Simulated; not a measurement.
Program: an electronic-structure code.

The input (input.yaml):

```yaml
crystal:
  periodic: [false, false, false]
  atoms:
    - { symbol: Si, position_ang: [-0.5211, -1.1454, 0.2534] }
    - { symbol: "N", position_ang: [-0.1276, 0.7701, 1.0747] }
    - { symbol: H, position_ang: [0.5528, -2.1194, 0.1608] }
    - { symbol: H, position_ang: [-1.162, -1.5052, 1.5572] }
    - { symbol: O, position_ang: [-1.8176, -1.0982, -0.743] }
    - { symbol: H, position_ang: [1.1541, 0.6477, -1.1011] }
    - { symbol: O, position_ang: [0.4888, -0.3999, -1.389] }
    - { symbol: H, position_ang: [0.8328, 1.3793, 0.3692] }
    - { symbol: O, position_ang: [1.6773, 1.6704, -0.5449] }
    - { symbol: H, position_ang: [0.1456, 0.6813, 2.0427] }
    - { symbol: H, position_ang: [-0.9578, 1.3421, 1.0229] }
    - { symbol: H, position_ang: [-2.6383, -1.4679, -0.4294] }
    - { symbol: H, position_ang: [-0.158, -0.1218, -2.0353] }
    - { symbol: H, position_ang: [2.5309, 1.3669, -0.238] }
magnetization:
  spin_polarized: true
basis:
  gaussian: { orbitals: STO-3G }
hamiltonian:
  xc: pbe
  dispersion: d4
md:
  timestep: 0.5
  n_steps: 25
  ensemble: nvt_langevin
  temperature: 1000.0
  initial_velocities: maxwell_boltzmann
  seed: 648001
  temperature_schedule: [{ n_steps: 500, end_temperature: 100.0 }]
```

Run as:

```bash
$ dft run input.yaml --threads 1 --pin off --max-ram 2048MiB --backend cpu --events-out ev --progress --plain --runs-dir out
```

Question: What does the program answer?

Answer: The input was rejected before any iteration.

```
Error: invalid value for `md.temperature_schedule`: takes 500 steps (the sum of its n_steps), more than the run's md.n_steps: 25 — raise that, or shorten the schedule
```

Run time: the PBE-D4/STO-3G dynamics run behind this (14 atoms in its input) lasted 0.03 s of wall time on one thread of Intel Xeon Platinum 8488C (Sapphire Rapids). The host was shared with other jobs. The program was a development build.
